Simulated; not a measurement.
A set of 12 reactions (ligand exchange), with CCSD(T)/CBS values in kJ/mol:

```json
{"reaction": "`C#[C][InH][Cl]` + `CC(C)N` → `CC(C)[NH][InH][Cl]` + `C#C`", "ΔE": "2.2"}
{"reaction": "`[SiH3]OC1=CC1` + `N=C(O)CO` → `OC/C(O)=N\\[SiH3]` + `OC1=CC1`", "ΔE": "34.9"}
{"reaction": "`C#C[SiH](O)F` + CH₃OH → `C#C[SiH](F)OC` + H₂O", "ΔE": "-5.7"}
{"reaction": "`O=CN[SiH2]O` + HI → `O[SiH2]I` + `NC=O`", "ΔE": "-17.9"}
{"reaction": "`N=C(N)O[SiH3]` + `OB(O[SiH3])O[SiH3]` → `[SiH3]OB(O[SiH3])O[SiH3]` + `N=C(N)O`", "ΔE": "-22.0"}
{"reaction": "`[CH3][Ga]([Cl])[I]` + HCl → `[CH3][Ga]([Cl])[Cl]` + HI", "ΔE": "15.8"}
{"reaction": "`C[O][Ga]([OH])[Br]` + H₂S → `C[O][Ga]([OH])[SH]` + HBr", "ΔE": "36.4"}
{"reaction": "`C[CH2][Al]([OH])[OH]` + HCl → `[OH][Al]([OH])[Cl]` + `CC`", "ΔE": "-172.1"}
{"reaction": "`O[SiH](F)[AlH2]` + H–F → `F[SiH](F)[AlH2]` + H₂O", "ΔE": "-38.8"}
{"reaction": "`NC[SiH2][SiH2]Cl` + H–F → `F[SiH2][SiH2]Cl` + CH₃NH₂", "ΔE": "-128.5"}
{"reaction": "`[SiH3]BOCS` + HCl → `SCOBCl` + SiH₄", "ΔE": "-113.3"}
{"reaction": "`CO[B](C)[AlH2]` + `N=C[SiH3]` → `[AlH2]/[N]=C\\[SiH3]` + `CBOC`", "ΔE": "-129.5"}
```

Computed with an electronic-structure code on PBE0-D4/def2-TZVP structures; ΔE is electronic, products minus reactants. CCSD(T)/CBS adds triple-zeta CCSD(T) − MP2 to the extrapolated MP2 energy (def2 sets, frozen cores). This one scheme is used for every species. Double bonds are as drawn, so ΔE can hold a change between cis and trans. DFT in def2-TZVPP. B3LYP here is the variant with VWN-RPA as its local correlation; programs differ in this. Elements past krypton have def2 core potentials. For Br, Ga, I, In outer-core shells are correlated without core-valence functions, which leaves a few kJ/mol of doubt a bond. Scalar relativity is left out up to krypton. One conformer a species, not always the lowest.

(1) Give the mean, mean absolute and largest difference (level minus CCSD(T)/CBS, kJ/mol) for: PBE-D4, r2SCAN-D4, PBE0-D4, B3LYP-D4, ωB97X-V, ωB97M-V, PBE0, B3LYP, HF/def2-TZVPP, CCSD/def2-TZVPP, HF/def2-QZVPP, MP2/def2-QZVPP, SCS-MP2/def2-QZVPP, MP2/CBS(def2). (An estimate is asked.)

The largest T1 diagnostic in the set is 0.016, for `NC=O` (customary mark 0.02).

CCSD(T)/CBS is a level of theory with its own doubt, and the functionals carry their triple-zeta basis error, so these figures describe this set and don't rank the functionals.

## Answers

(1) The calculation gave: 
```json
{"level": "PBE-D4", "mean": "1.2", "mean absolute": "5.8", "largest": "-12.1"}
{"level": "r2SCAN-D4", "mean": "-2.4", "mean absolute": "4.1", "largest": "-7.3"}
{"level": "PBE0-D4", "mean": "1.1", "mean absolute": "4.4", "largest": "-9.4"}
{"level": "B3LYP-D4", "mean": "-1.6", "mean absolute": "2.6", "largest": "-8.0"}
{"level": "ωB97X-V", "mean": "-0.3", "mean absolute": "2.9", "largest": "8.5"}
{"level": "ωB97M-V", "mean": "-0.6", "mean absolute": "3.3", "largest": "8.7"}
{"level": "PBE0", "mean": "0.6", "mean absolute": "4.3", "largest": "13.7"}
{"level": "B3LYP", "mean": "-2.5", "mean absolute": "6.0", "largest": "-17.5"}
{"level": "HF/def2-TZVPP", "mean": "-4.2", "mean absolute": "13.9", "largest": "-33.7"}
{"level": "CCSD/def2-TZVPP", "mean": "1.1", "mean absolute": "3.7", "largest": "11.3"}
{"level": "HF/def2-QZVPP", "mean": "-4.5", "mean absolute": "14.2", "largest": "-36.0"}
{"level": "MP2/def2-QZVPP", "mean": "-1.8", "mean absolute": "3.1", "largest": "-10.5"}
{"level": "SCS-MP2/def2-QZVPP", "mean": "-1.8", "mean absolute": "3.9", "largest": "-8.9"}
{"level": "MP2/CBS(def2)", "mean": "-2.3", "mean absolute": "3.9", "largest": "-10.5"}
```

Wall-clock times of runs on species here (2 to 16 atoms): PBE-D4/def2-TZVPP single point (43 runs), 0.2 to 12 s each on 2 to 4 threads, plus one NVIDIA H100 GPU for 4 of the runs; B3LYP-D4/def2-TZVPP single point (43 runs), 0.25 to 17 s each on 2 to 4 threads, plus one NVIDIA H100 GPU for 4 of the runs; B97M-V/def2-TZVPP single point (32 runs), 0.45 to 24 s each on 2 to 4 threads, plus one NVIDIA H100 GPU for one of the runs; wB97M-V/def2-TZVPP single point (43 runs), 0.55 to 27 s each on 2 to 4 threads, plus one NVIDIA H100 GPU for 4 of the runs; CCSD(T)/def2-TZVPP single point (43 runs), 0.25 s to 4.5 min each on 2 to 4 threads, plus one NVIDIA H100 GPU for 10 of the runs; PBE0-D4/def2-TZVP vibrational analysis (32 runs), 0.8 s to 9.2 min each on 2 to 4 threads, plus one NVIDIA H100 GPU for 2 of the runs. They ran on various AMD EPYC, Arm Neoverse and Intel Xeon processors (where recorded). Some hosts and some GPUs were shared, so the times are rough. The program was a development build.
